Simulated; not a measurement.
Neutral roentgenium inside a hard spherical wall (all orbitals vanish at R), configuration held at [Rn] 5f14 6d10 7s1 and not refilled when levels cross. Method: scalar-relativistic Kohn-Sham, r2SCAN, spin-polarised, spherical densities, finite nucleus; open shells are filled with parallel spins first (spin-orbit coupling, left out, can overturn this in heavy ions); meta-GGA in the generalised Kohn-Sham scheme; Fermi nuclear charge, rms radius 6.05 fm (estimated from 0.836 A^(1/3) + 0.57 fm); computed with a radial shooting solver on a logarithmic mesh with Libxc functionals. Eigenvalues in eV for spin up, with the zero of energy where the potential of the charges vanishes at infinity; a dash marks a level that is unbound or too diffuse for the functional's potential to be trusted. A positive occupied level is held by the wall or, in an anion where self-interaction has pushed it up, behind a barrier. The pressure on the wall is -dE/dV.

| R (bohr) | E (hartree) | kinetic (hartree) | e(5f) | e(6p) | e(7s) | e(6d) | e(7p, empty) | e(7d, empty) | pressure (GPa) |
|---|---|---|---|---|---|---|---|---|---|
| free | -45787.0757 | 60120.121 | -63.988 | -57.392 | -9.055 | -6.772 | - | - | 0 |
| 20 | -45787.0757 | 60120.121 | -63.988 | -57.392 | -9.055 | -6.772 | - | - | < 0.0001 |
| 15 | -45787.0757 | 60120.121 | -63.988 | -57.392 | -9.055 | -6.772 | -0.529 | - | < 0.0001 |
| 12 | -45787.0757 | 60120.121 | -63.988 | -57.392 | -9.054 | -6.772 | -0.490 | 2.615 | < 0.0001 |
| 8 | -45787.0750 | 60120.129 | -63.941 | -57.346 | -9.020 | -6.732 | -0.068 | 5.781 | 0.0378 |
| 7 | -45787.0726 | 60120.153 | -63.825 | -57.234 | -8.931 | -6.633 | 0.386 | 7.799 | 0.228 |
| 6 | -45787.0611 | 60120.248 | -63.439 | -56.864 | -8.619 | -6.310 | 1.426 | 11.298 | 1.47 |
| 4 | -45786.7127 | 60122.290 | -58.231 | -52.102 | -3.513 | -1.946 | 11.877 | 33.790 | 89.4 |
| 3.5 | -45786.2114 | 60124.785 | -53.705 | -48.145 | 1.862 | 2.041 | 21.289 | 49.864 | 292 |
| 2.5 | -45781.0418 | 60147.664 | -29.759 | -27.861 | 41.144 | 26.533 | 82.225 | 135.98 | 4870 |

Timing: 10 timed runs behind this took 0.46 to 0.63 s of wall time each (median 0.48 s), on one thread (processor not recorded).
